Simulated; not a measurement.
A set of 12 reactions (group exchange), with CCSD(T)/CBS values in kJ/mol:

```tsv
reaction	ΔE
`[OH][Al]([OH])[Cl]` + CH₃OH → `O[CH2][Al]([OH])[Cl]` + H₂O	149.2
`B[SiH](Cl)BN` + `Cl[CH2][SnH3]` → `[BH2][SnH2][CH2]Cl` + `NB[SiH2]Cl`	-12.3
`CS[SiH2][SeH]` + `N[SiH2]C=O` → `N[SiH2]C(=O)[SeH]` + `CS[SiH3]`	50.8
`[SiH3][AlH][Cl]` + `O[SiH2][SiH3]` → `O[SiH]([SiH3])[AlH][Cl]` + SiH₄	0.9
`[F][AlH2]` + `O[SiH](I)CF` → `O[SiH]([AlH2])CF` + `FI`	466.1
`B[SiH2]CBr` + `CF` → `FC[SiH2]CBr` + BH₃	-1.0
`BCCCl` + `COC1CO1` → `BC1CO1` + `COCCCl`	27.6
`[OH][Al]1[CH2][CH2]1` + `[AlH2][SiH3]` → `[SiH3][AlH][Al]1[CH2][CH2]1` + H₂O	83.2
`O[SiH2][SeH]` + `C#CSC` → `CSC#C[SeH]` + `O[SiH3]`	106.6
`C[N](C)[SnH2][OH]` + `C#CO` → `[OH][SnH3]` + `CN(C)C#CO`	63.1
`[NH2][AlH][SeH]` + `C[SiH3]` → `[NH2][AlH][CH2][SiH3]` + H₂Se	111.6
`OC[B](Cl)[GeH3]` + `NCN` → `NB(Cl)CO` + `N[CH2][GeH3]`	-175.0
```

Program: an electronic-structure code. Geometries: PBE0-D4/def2-TZVP. ΔE: electronic, gas phase. CBS: MP2 limit from def2 TZ/QZ plus the TZ coupled-cluster correction, frozen cores. This one scheme is used for every species. Functionals use def2-TZVPP. B3LYP here is the variant with VWN-RPA as its local correlation; programs differ in this. Elements past krypton have def2 core potentials. For Br, Ge, I, Se, Sn outer-core shells are correlated without core-valence functions, which leaves a few kJ/mol of doubt a bond. Scalar relativity is left out up to krypton. One conformer a species, not always the lowest. Close contacts that the SMILES don't draw, and that count in the energies: Cl···B 2.10 Å in `[BH2][SnH2][CH2]Cl`.

Problem. Give the mean, mean absolute and largest difference (level minus CCSD(T)/CBS, kJ/mol) for: PBE-D4, ωB97X-V, B2PLYP, r2SCAN, PBE0, B3LYP, HF/def2-TZVPP, MP2/def2-TZVPP, CCSD(T)/def2-TZVPP, HF/def2-QZVPP, MP2/def2-QZVPP, HF/CBS(def2), MP2/CBS(def2), CCSD/CBS(def2). (Estimate.)

Solution. Computed: 
```
             level   mean  mean absolute  largest
            PBE-D4  -11.3           14.1    -39.1
           ωB97X-V   -1.6            6.1    -19.8
            B2PLYP   -1.5            5.9    -16.5
            r2SCAN   -3.9            6.1    -20.9
              PBE0   -5.5            8.9    -30.7
             B3LYP   -3.8            8.8    -26.7
     HF/def2-TZVPP    9.8           15.1     45.2
    MP2/def2-TZVPP    1.3            7.7     35.2
CCSD(T)/def2-TZVPP   -1.3            3.0     -9.1
     HF/def2-QZVPP    9.4           14.6     45.0
    MP2/def2-QZVPP    1.9            6.9     33.1
      HF/CBS(def2)    9.4           14.6     44.9
     MP2/CBS(def2)    2.5            7.0     34.6
    CCSD/CBS(def2)    2.4            3.0      7.0
```

The largest T1 diagnostic in the set is 0.017, for `[SiH3][AlH][Al]1[CH2][CH2]1` (customary mark 0.02).

CCSD(T)/CBS is a level of theory with its own doubt, and the functionals carry their triple-zeta basis error, so these figures describe this set and don't rank the functionals.

Wall-clock times of runs on species here (2 to 14 atoms): PBE-D4/def2-TZVPP single point (47 runs), 0.25 to 5.5 s each on 2 to 4 threads, plus one NVIDIA H100 GPU for one of the runs; PBE0-D4/def2-TZVPP single point (47 runs), 0.2 to 8 s each on 2 to 4 threads, plus one NVIDIA H100 GPU for one of the runs; CCSD(T)/def2-QZVPP single point (13 runs), 1.4 s to 1.9 min each on 2 to 4 threads, plus one NVIDIA H100 GPU for 3 of the runs; MP2/def2-QZVPP single point (33 runs), 3.3 to 45 s each on 2 to 4 threads, plus one NVIDIA H100 GPU for 2 of the runs; CCSD(T)/def2-TZVPP single point (47 runs), 0.3 s to 6.3 min each on 2 to 4 threads, plus one NVIDIA H100 GPU for 5 of the runs; PBE0-D4/def2-TZVP vibrational analysis (34 runs), 0.8 s to 5.3 min each on 2 to 4 threads. They ran on various AMD EPYC, Arm Neoverse and Intel Xeon processors (where recorded). Some hosts and some GPUs were shared, and the program was a development build.
